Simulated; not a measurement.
Trial structure: C2H10OSi2 (intended: SMILES C[SiH2][Si@@H](C)O), bond Si3-H11 stretched by 0.9 A.

```xyz
15

C      2.1060    -0.4913     0.2067
Si     0.8736    -0.0029    -1.1065
Si    -1.0385     0.6060    -0.1279
C     -1.6985    -0.8249     0.8718
O     -0.7513     1.9426     0.9094
H      3.0605    -0.7876    -0.2744
H      1.7047    -1.3452     0.7903
H      2.2836     0.3689     0.8843
H      1.4059     1.1252    -1.8846
H      0.6253    -1.1468    -1.9959
H     -2.6213     1.2093    -1.7861
H     -1.8747    -1.6922     0.2030
H     -2.6525    -0.5294     1.3544
H     -0.9598    -1.1029     1.6513
H     -0.4629     2.6712     0.3041
```
Charge 0, spin multiplicity 1.

The numbers are results of B3LYP (VWN5)/def2-TZVP, restricted, not measurements.

After 14 energy evaluations the energy has fallen by 56.2 kcal/mol and the intended bonds are there. Against the start: Newly counted as bonds: Si3–H11 (2.37 → 1.49 Å). The end point (C1): minimum.

Final geometry:
```xyz
15

C      2.2265    -0.5301     0.1292
Si     0.9397    -0.0002    -1.1474
Si    -1.1408     0.5968    -0.1977
C     -1.8653    -0.7436     0.8888
O     -0.9906     1.9370     0.7839
H      3.1794    -0.7595    -0.3522
H      1.8996    -1.4210     0.6694
H      2.3992     0.2613     0.8613
H      1.4612     1.1687    -1.9123
H      0.7316    -1.0982    -2.1328
H     -2.0884     0.8913    -1.3132
H     -2.0349    -1.6582     0.3151
H     -2.8231    -0.4200     1.3026
H     -1.2006    -0.9823     1.7216
H     -0.6933     2.7580     0.3836
```

Bonds are judged by distance (1.2 times the sum of covalent radii, 1.32 for bridging hydrogen, 1.5 where pieces are held stiffly; atoms across a flat four-ring of two O, N, S or halogen bridges, and doubly bridged s-block atoms, are not joined).
